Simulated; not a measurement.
FLi, charge +1, doublet, at a GFN2-xTB geometry (such geometries of metal compounds can be far from the true shape) (a state made from the parent by changing its charge; the spin is typed, not shown lowest).

Input for the program:
Input:
```yaml
crystal:
  periodic: [false, false, false]
  atoms:
    - {symbol: Li, position_ang: [-0.00000000, -0.00000000, -1.65974449]}
    - {symbol: F, position_ang: [0.00000000, 0.00000000, 0.55324816]}
basis:
  gaussian:
    orbitals: pc-2.json
hamiltonian:
  xc: r2scan
total_charge: 1
magnetization: {spin_polarized: true, initial_magnetization: 1}
```
The basis file holds pc-2 in the JSON format of the Basis Set Exchange.

Problem. What does this run give for the <S^2>, number of basis functions, total energy?

Solution. 
```
Property                         Result
-------------------------  ------------
<S^2>                             0.753
number of basis functions            45
total energy               -107.0170 Eh
```
